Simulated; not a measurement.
Q: No15+, configuration [Hg] 5f7. All-electron calculation, scalar-relativistic Kohn-Sham, LDA (Slater exchange, VWN5 correlation), spin-polarised, spherical densities, finite nucleus; open shells are filled with parallel spins first (spin-orbit coupling, left out, can overturn this in heavy ions); Fermi nuclear charge, rms radius 5.9 fm (estimated from 0.836 A^(1/3) + 0.57 fm). Program: a radial shooting solver on a logarithmic mesh with Libxc functionals. Some entries of the table are withheld. Estimate them.

orbital,occ.,eigenvalue (eV),<r^2> (bohr^2),<r> (bohr)
1s down,1,-150131.4,0.0001929,0.01162
1s up,1,-150131.4,0.0001929,0.01162
2s up,1,-29493.19,0.002841,0.04873
2s down,1,-29493.09,0.002841,0.04873
2p up,3,-23551.92,0.002707,0.04693
2p down,3,-23551.82,0.002707,0.04692
3s up,1,-7903.187,0.01826,0.1262
3s down,1,-7901.630,0.01826,0.1262
3p up,3,-6291.497,0.02053,0.1329
3p down,3,-6289.851,0.02052,0.1329
3d up,5,-5109.123,0.01727,0.1216
3d down,5,-5107.768,0.01727,0.1216
4s up,1,-2342.207,0.08243,0.2703
4s down,1,-2341.081,0.08243,0.2703
4p up,3,-1817.489,0.09937,0.2959
4p down,3,-1816.430,0.09933,0.2959
4d up,5,-1367.086,0.1072,0.3054
4d down,5,-1365.910,0.1071,0.3053
4f up,7,-917.8986,0.1001,0.2939
4f down,7,-916.2794,0.09993,0.2937
5s up,1,-765.8222,0.3282,0.5420
5s down,1,-761.2345,0.3268,0.5408
5p up,3,(1),(2),0.6127
5p down,3,(3),(4),0.6113
5d up,5,-433.7656,0.5380,0.6905
5d down,5,-427.7972,0.5367,0.6894
6s up,1,-321.8769,(5),1.049
6s down,1,-316.6904,(6),1.054
5f up,7,-280.7211,0.7673,0.8194
5f down,0,-274.6609,0.7725,0.8214

A: 
(1) 5p up eigenvalue (eV): -593.6431
(2) 5p up <r^2> (bohr^2): 0.4205
(3) 5p down eigenvalue (eV): -588.1705
(4) 5p down <r^2> (bohr^2): 0.4188
(5) 6s up <r^2> (bohr^2): 1.217
(6) 6s down <r^2> (bohr^2): 1.230

Run time: the calculation behind this took 0.3 s of wall time on one thread (processor not recorded).
